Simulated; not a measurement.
K4+, 15 electrons, occupied as [Ne] 3s2 3p3.

Method: scalar-relativistic Kohn-Sham, SCAN, spin-unpolarised, spherical densities, finite nucleus; meta-GGA in the generalised Kohn-Sham scheme; Fermi nuclear charge, rms radius 3.4349 fm; computed with a radial shooting solver on a logarithmic mesh with Libxc functionals.

Energy parts (hartree):
| part | energy |
|---|---|
| total | -596.94168 |
| kinetic | 600.67182 |
| electron-nucleus | -1387.14771 |
| Hartree | 221.30680 |
| exchange-correlation | -31.77259 |

Orbitals (lengths in bohr, moments of r in powers of bohr; r(max) is where P^2 peaks):
orbital  occ.  eigenvalue (hartree)      <r>  <1/r>   r(max)
1s          2             -132.4959  0.08106  18.71  0.05303
2s          2             -15.55470   0.3853  3.825   0.3172
2p          6             -12.78838   0.3486  3.715   0.2623
3s          2              -3.33460    1.174  1.185    1.038
3p          3              -2.63592    1.243  1.090    1.082

The highest occupied level is 3p at -71.727 eV. The electron density at the nucleus is 5216 e/bohr^3 (large components only).

Empty levels of this run are not shown, since the potential may be unsettled where no density lies.

Cost: the run behind this took 0.06 s of wall time on one thread (processor not recorded).
